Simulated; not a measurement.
Rh V, configuration [Kr] 4d5.

All-electron calculation, scalar-relativistic Kohn-Sham, SCAN, spin-polarised, spherical densities, finite nucleus; open shells are filled with parallel spins first (spin-orbit coupling, left out, can overturn this in heavy ions); meta-GGA in the generalised Kohn-Sham scheme; Fermi nuclear charge, rms radius 4.4945 fm. Program: a radial shooting solver on a logarithmic mesh with Libxc functionals.

Energy parts (hartree):
part                        energy
total                  -4781.40377
kinetic                 4952.23493
electron-nucleus      -11460.21500
Hartree                 1864.50262
exchange-correlation    -137.92632

Orbitals (lengths in bohr, moments of r in powers of bohr; <r^-3> diverges for s and p1/2; r(max) is where P^2 peaks):
| orbital | occ. | eigenvalue (hartree) | <r^4> | <r^-3> | r(max) | <r> |
|---|---|---|---|---|---|---|
| 1s up | 1 | -850.3626 | 5.377e-06 | - | 0.02118 | 0.03263 |
| 1s down | 1 | -850.3625 | 5.377e-06 | - | 0.02118 | 0.03263 |
| 2s up | 1 | -125.5488 | 0.0009687 | - | 0.1196 | 0.1418 |
| 2s down | 1 | -125.5079 | 0.0009684 | - | 0.1196 | 0.1418 |
| 2p up | 3 | -112.5977 | 0.0006960 | 3245 | 0.09581 | 0.1237 |
| 2p down | 3 | -112.5654 | 0.0006956 | 3246 | 0.09580 | 0.1237 |
| 3s up | 1 | -24.28774 | 0.04644 | - | 0.3507 | 0.3895 |
| 3s down | 1 | -24.27123 | 0.04637 | - | 0.3509 | 0.3896 |
| 3p up | 3 | -19.99273 | 0.05047 | 567.5 | 0.3442 | 0.3898 |
| 3p down | 3 | -19.97127 | 0.05030 | 566.5 | 0.3445 | 0.3898 |
| 3d up | 5 | -13.16662 | 0.05101 | 76.58 | 0.2917 | 0.3702 |
| 3d down | 5 | -13.12699 | 0.05063 | 76.49 | 0.2921 | 0.3701 |
| 4s up | 1 | -5.13834 | 1.677 | - | 0.8827 | 0.9718 |
| 4s down | 1 | -4.93268 | 1.651 | - | 0.8751 | 0.9659 |
| 4p up | 3 | -3.90275 | 2.441 | 91.20 | 0.9406 | 1.055 |
| 4p down | 3 | -3.68541 | 2.414 | 93.69 | 0.9323 | 1.049 |
| 4d up | 5 | -2.08922 | 6.346 | 8.583 | 1.089 | 1.295 |

The highest occupied level is 4d up at -56.851 eV. The spin density at the nucleus is -5.704 e/bohr^3 (1s -0.165, 2s -2.088, 3s 1.923, 4s -5.375). For comparison, the ionisation energy in NIST's Atomic Spectra Database is 63 eV (theoretical). In exact Kohn-Sham theory the highest level is minus the ionisation energy, but local and semilocal functionals leave it too shallow, through self-interaction and a potential that decays too fast; potentials with the right tail come closer. The electron density at the nucleus is 1.237e+05 e/bohr^3 (large components only).

Empty levels of this run are not shown, since the potential may be unsettled where no density lies.

The calculation behind this took 0.18 s on one thread (processor not recorded).
